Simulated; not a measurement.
Reaction (substitution at a C–S bond): `CS[CH2][SnH3]` + NH₃ → `N[CH2][SnH3]` + CH₃SH

Computed with an electronic-structure code on PBE0-D4/def2-TZVP structures; ΔE is electronic, products minus reactants. CCSD(T)/CBS is the MP2 limit (def2-TZVPP, def2-QZVPP) plus CCSD(T) − MP2 in def2-TZVPP, frozen cores. This one scheme is used for every species. DFT in def2-TZVPP. B3LYP here is the variant with VWN-RPA as its local correlation; programs differ in this. def2 core potentials past Kr. For Sn outer-core shells are correlated without core-valence functions, which leaves a few kJ/mol of doubt a bond. One conformer a species, not always the lowest.

| level | ΔE (kJ/mol) | difference from CCSD(T)/CBS |
| --- | --- | --- |
| PBE-D4 | 48.8 | -5.0 |
| r2SCAN-D4 | 50.7 | -3.1 |
| PBE0-D4 | 49.0 | -4.8 |
| B3LYP-D4 | 46.8 | -7.0 |
| ωB97X-V | 46.2 | -7.6 |
| ωB97M-V | 48.3 | -5.5 |
| B2PLYP | 47.1 | -6.7 |
| PBE | 45.0 | -8.8 |
| r2SCAN | 49.6 | -4.2 |
| PBE0 | 45.5 | -8.3 |
| B3LYP | 40.7 | -13.1 |
| HF/def2-TZVPP | 37.9 | -15.9 |
| MP2/def2-TZVPP | 57.4 | 3.6 |
| SCS-MP2/def2-TZVPP | 51.5 | -2.3 |
| CCSD/def2-TZVPP | 46.2 | -7.6 |
| CCSD(T)/def2-TZVPP | 49.1 | -4.7 |
| HF/def2-QZVPP | 38.3 | -15.5 |
| MP2/def2-QZVPP | 60.2 | 6.4 |
| SCS-MP2/def2-QZVPP | 54.2 | 0.4 |
| HF/CBS(def2) | 38.3 | -15.5 |
| MP2/CBS(def2) | 62.1 | 8.3 |
| CCSD/CBS(def2) | 50.9 | -2.9 |
| CCSD(T)/CBS | 53.8 | 0 |

Largest T1 diagnostic among the species: 0.012.

The D4 term adds +6.1 kJ/mol with B3LYP and +3.5 kJ/mol with PBE0; it sums over pairs of atoms, weighted by their polarisabilities, and B3LYP, whose exchange is more repulsive, gets the larger term. In def2-TZVPP, CCSD(T) changes the Hartree–Fock value by +11.2 kJ/mol (the triples alone add +2.9 kJ/mol) and MP2 changes it by +19.5 kJ/mol.

CCSD(T)/CBS has its own doubt, a few kJ/mol and more with outer-core shells, so smaller differences from it don't rank the levels.

Wall times of runs on species here (4 to 12 atoms): B97M-V/def2-TZVPP single point (3 runs), 0.9 to 9 s each; PBE-D4/def2-TZVPP single point (4 runs), 0.4 to 2.6 s each; r2SCAN-D4/def2-TZVPP single point (4 runs), 0.65 to 4.7 s each; PBE0-D4/def2-TZVP vibrational analysis (3 runs), 7.5 s to 2 min each; CCSD(T)/def2-QZVPP single point (2 runs), 10 to 14 s each; CCSD(T)/def2-TZVPP single point (4 runs), 1.4 s to 3.6 min each. They ran on 2 to 4 threads of various AMD EPYC, Arm Neoverse and Intel Xeon processors. The hosts were shared, and the program was a development build.
